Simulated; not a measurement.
C$_{6}$H$_{14}$, charge +1, doublet, geometry from GFN2-xTB (a state made from the parent by changing its charge; the spin is typed, not shown lowest). Base run: MP2/pcseg-1.

Here is a job for the program.
Input:
```yaml
crystal:
  periodic: [false, false, false]
  atoms:
    - {symbol: C, position_ang: [2.89416786, 0.74919895, -0.41430113]}
    - {symbol: C, position_ang: [1.79911202, 0.17839054, 0.45452630]}
    - {symbol: C, position_ang: [0.45322637, 0.08590507, -0.22323397]}
    - {symbol: C, position_ang: [-0.56654948, -0.77278902, 0.53384272]}
    - {symbol: C, position_ang: [-1.87713109, -0.80884078, -0.23337124]}
    - {symbol: C, position_ang: [-2.72361937, 0.42325915, -0.05945597]}
    - {symbol: H, position_ang: [3.18127536, 0.07025035, -1.22078394]}
    - {symbol: H, position_ang: [2.58047507, 1.68044876, -0.88406927]}
    - {symbol: H, position_ang: [3.79154708, 0.91390593, 0.17937572]}
    - {symbol: H, position_ang: [2.13428415, -0.79912799, 0.82772427]}
    - {symbol: H, position_ang: [1.68009306, 0.77448876, 1.37183279]}
    - {symbol: H, position_ang: [-0.01235716, 1.07934304, -0.31956922]}
    - {symbol: H, position_ang: [0.58546979, -0.26869552, -1.25223899]}
    - {symbol: H, position_ang: [-0.73038177, -0.39039510, 1.54222255]}
    - {symbol: H, position_ang: [-0.15348110, -1.78177139, 0.62386405]}
    - {symbol: H, position_ang: [-1.70557795, -1.02167091, -1.29362739]}
    - {symbol: H, position_ang: [-2.45433073, -1.66951534, 0.14219583]}
    - {symbol: H, position_ang: [-2.93759946, 0.62588510, 0.99020304]}
    - {symbol: H, position_ang: [-3.65319361, 0.35548650, -0.61881426]}
    - {symbol: H, position_ang: [-2.18146040, 1.30062448, -0.43635546]}
basis:
  gaussian:
    orbitals: pcseg-1.json
total_charge: 1
magnetization: {spin_polarized: true, initial_magnetization: 1}
correlation: {method: mp2}
```
The basis file holds pcseg-1 in the JSON format of the Basis Set Exchange.

The base run was repeated with changes; each row names its change, and settings that it needs were set with it.

```tsv
change	ΔE vs base (eV)	SCF-reference <S^2>
base	0.00	0.767
charge = 2; multiplicity = 3	16.57	2.033
charge = 0; multiplicity = 1	-10.80	0.000
charge = 1; multiplicity = 4	10.65	3.775
charge = 2; multiplicity = 1	16.07	0.000
charge = 1; multiplicity = 6	21.52	8.776
charge = 3; multiplicity = 2	38.00	1.738
```

All states are at the same geometry, so the differences are vertical. Another spin state of an ion may lie lower. Anions depend strongly on diffuse functions, and one that lies above the neutral species isn't bound at this level. A row whose <S^2> is well above S(S+1) is a mixture of spin states.
